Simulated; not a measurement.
Reactions of chlorotrimethylsilane.

Program: an electronic-structure code. Geometries: PBE0-D4/def2-TZVP. ΔE: electronic, gas phase. CCSD(T)/CBS adds triple-zeta CCSD(T) − MP2 to the extrapolated MP2 energy (def2 sets, frozen cores). This one scheme is used for every species. Double bonds are as drawn, so ΔE can hold a change between cis and trans. Functionals use def2-TZVPP. For Li outer-core shells are correlated without core-valence functions, which leaves a few kJ/mol of doubt a bond. One conformer a species, not always the lowest.

| reaction | r2SCAN-D4 (eV) | PBE0-D4 (eV) | PBE-D4 (eV) |
| --- | --- | --- | --- |
| `C[Si](C)(C)Cl` + `O[SiH2][SiH2]P` → `C[Si](C)(P)Cl` + `C[SiH2][SiH2]O` | 0.14 | 0.14 | 0.12 |
| `C[Si](C)(C)Cl` + `N#COCF` → `C[Si](C)(Cl)C#N` + `COCF` | -0.43 | -0.40 | -0.38 |
| `C[Si](C)(C)Cl` + `OBF` → `C[Si](C)(C)OBF` + HCl | 0.10 | 0.15 | 0.17 |
| `C[Si](C)(C)Cl` + `CC[SiH](O)F` → `C[Si](C)(O)Cl` + `CC[SiH](C)F` | 0.02 | 0.03 | 0.02 |
| `C[Si](C)(C)Cl` + `C/N=C(/O)Cl` → `C[Si](C)(Cl)Cl` + `C/N=C(\C)O` | -1.25 | -1.26 | -1.17 |
| `C[Si](C)(C)Cl` + `[Li][OH]` → `[Li][O][Si](C)(C)C` + HCl | -0.20 | -0.14 | -0.11 |

(1) Give the CCSD(T)/CBS values in the same order. (Estimate.)

Largest T1 diagnostic: 0.014, for `N#COCF`.

## Answers

(1) The program gave: 0.14, -0.57, 0.07, 0.04, -1.33, -0.23 eV.

Wall times of runs on species here: PBE0-D4/def2-TZVP vibrational analysis (15 runs), 1.5 s to 4.7 min each. They ran on 2 to 4 threads of various AMD EPYC, Arm Neoverse and Intel Xeon processors (where recorded), plus one NVIDIA H100 GPU for one of the runs. Some shared hosts and GPUs; development build.
